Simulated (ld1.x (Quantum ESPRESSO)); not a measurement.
Pseudopotential generation for holmium: TM, PBE, fully relativistic.

Input for ld1.x (Quantum ESPRESSO) 7.5:

```
&input
   title='Ho', zed=67., rel=2, dft='PBE', iswitch=3,
   config='[Xe] 4f11 5d1 6s1 6p0', rel_dist='average',
   nld=7, rlderiv=3.85, eminld=-4.0, emaxld=5.0, deld=0.02
 /
 &inputp
   pseudotype=2, tm=.true., lloc=1,
   nlcc=.true., new_core_ps=.true., rcore=0.95,
   file_pseudopw='Ho.UPF', file_wfcaegen='ae.wfc', file_wfcncgen='nc.wfc', file_beta='beta', file_chi='chi'
 /
4
6S  1  0   1.00   0.00  3.45  3.45  0.0
5D  3  2   1.00   0.00  3.55  3.55  0.0
4F  4  3  11.00   0.00  0.95  0.95  0.0
5P  2  1   6.00   0.00  1.35  1.35  0.0
 &test
   configts(1)='4f11 5p6 5d1 6s1 6p0'
 /
```

Command:

```bash
ld1.x < Ho.in > Ho.out
```

Output (shortened: banner, matrices, multipoles, cross overlaps and the repeated all-electron block are left out):

```
[... start of the log left out ...]
       r > 0.96 : true rho core
      Core charge pseudized with two Bessel functions
      Integrated core pseudo-charge :  17.89

     Fully relativistic calculation: |psi|^2

     Wfc 6S LC norm =  0.99997462 SC norm =  0.00002416 missing  0.00000122

     Wfc 5D LC norm =  0.99995988 SC norm =  0.00004003 missing  0.00000008

     Wfc 5D LC norm =  0.99996519 SC norm =  0.00003260 missing  0.00000221

     Wfc 4F LC norm =  0.99939692 SC norm =  0.00060308 missing  0.00000000

     Wfc 4F LC norm =  0.99941406 SC norm =  0.00058590 missing  0.00000004

      Wfc   6S  rcut= 3.474  Using Troullier-Martins method

      Wfc   5D  rcut= 3.562  Using Troullier-Martins method

      Wfc   5D  rcut= 3.562  Using Troullier-Martins method

      Wfc   4F  rcut= 0.947  Using Troullier-Martins method

      Wfc   4F  rcut= 0.947  Using Troullier-Martins method

     ------------------- End of pseudopotential generation -------------------

     Computing logarithmic derivative in   3.86351

 %%%%%%%%%%%%%%%%%%%%%%%%%%%%%%%%%%%%%%%%%%%%%%%%%%%%%%%%%%%%%%%%%%%%%%%%%%%%%%
     Error in routine run_pseudo (1):
     Errors in PS-KS equation
 %%%%%%%%%%%%%%%%%%%%%%%%%%%%%%%%%%%%%%%%%%%%%%%%%%%%%%%%%%%%%%%%%%%%%%%%%%%%%%

     stopping ...
```

The run stopped because the pseudo-atom solver did not find the valence states with the expected number of nodes, which is the usual sign of a ghost state.

The run took about 0.79 s on one core of a shared server CPU.
